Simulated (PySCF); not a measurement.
Isomers of CH12Si4, mass 136.002 u with the commonest isotopes. Method: PBE0-D3(BJ)/def2-SVP geometry optimisation, gas phase (PySCF 2.14.0). One conformer each, none proved a minimum here; rigid rotors.

Question: Order these by out-of-plane moment Σ m c² = (Ia + Ib − Ic)/2, largest first.
A. `[SiH3:1][CH2:2][SiH2:3][SiH2:4][SiH3:5]` with Si1–C2–Si3–Si4 -52°, C2–Si3–Si4–Si5 85°
B. `[CH3:1][SiH2:2][SiH2:3][SiH2:4][SiH3:5]` with C1–Si2–Si3–Si4 73°, Si2–Si3–Si4–Si5 -58°
C. `C[Si]([SiH3])([SiH3])[SiH3]`
D. `[CH3:1][Si@H:2]([SiH3:3])[SiH2:4][SiH3:5]` with C1–Si2–Si4–Si5 -59°
E. `[CH3:1][SiH2:2][SiH:3]([SiH3:4])[SiH3:5]` with C1–Si2–Si3–Si4 -59°

Answer: C (117.09 u·Å²), A (39.13 u·Å²), B (32.97 u·Å²), E (29.39 u·Å²), D (26.07 u·Å²).

Question: Order these by rotational constant C, largest first.
A. `[SiH3:1][CH2:2][SiH2:3][SiH2:4][SiH3:5]` with Si1–C2–Si3–Si4 -52°, C2–Si3–Si4–Si5 85°
B. `[CH3:1][SiH2:2][SiH2:3][SiH2:4][SiH3:5]` with C1–Si2–Si3–Si4 73°, Si2–Si3–Si4–Si5 -58°
C. `[SiH3][Si]([SiH3])([SiH3])C`
D. `[CH3:1][Si@H:2]([SiH3:3])[SiH2:4][SiH3:5]` with C1–Si2–Si4–Si5 -59°

Answer: C (1052 MHz), A (806.8 MHz), B (783.1 MHz), D (691.1 MHz).

Question: Order these by radius of gyration √(Σ m r²/M), largest first.
A. `[CH3:1][Si@H:2]([SiH3:3])[SiH2:4][SiH3:5]` with C1–Si2–Si4–Si5 -59°
B. `[CH3:1][SiH2:2][SiH2:3][SiH2:4][SiH3:5]` with C1–Si2–Si3–Si4 73°, Si2–Si3–Si4–Si5 -58°
C. `C[Si]([SiH3])([SiH3])[SiH3]`

Answer: A (2.360 Å), B (2.233 Å), C (2.096 Å).

```
                     SMILES  point group  Ia (u·Å²)  Ib (u·Å²)  Ic (u·Å²)      κ  μa (D)  μb (D)  μc (D)
C[Si]([SiH3])([SiH3])[SiH3]          C3v     356.17     358.33     480.31   0.95    0.00    0.01    1.04
  C[SiH2][SiH2][SiH2][SiH3]           C1     236.19     475.08     645.32  -0.59    0.20    0.69    0.21
C[Si@H]([SiH3])[SiH2][SiH3]           C1     153.72     629.65     731.24  -0.91    0.05    0.81    0.23
 C[SiH2][SiH]([SiH3])[SiH3]           C1     270.24     437.46     648.91  -0.31    0.96    0.15    0.27
  [SiH3]C[SiH2][SiH2][SiH3]           C1     238.80     465.84     626.39  -0.58    0.98    0.37    0.22
```

Run times: 5 timed runs behind this (PBE0-D3(BJ)/def2-SVP geometry optimisation; inputs of 17 atoms) took 2.8 to 8.7 min of wall time each (median 3.3 min), on one thread of Intel Xeon at 2.5 GHz. The hosts were shared, so the times are rough.
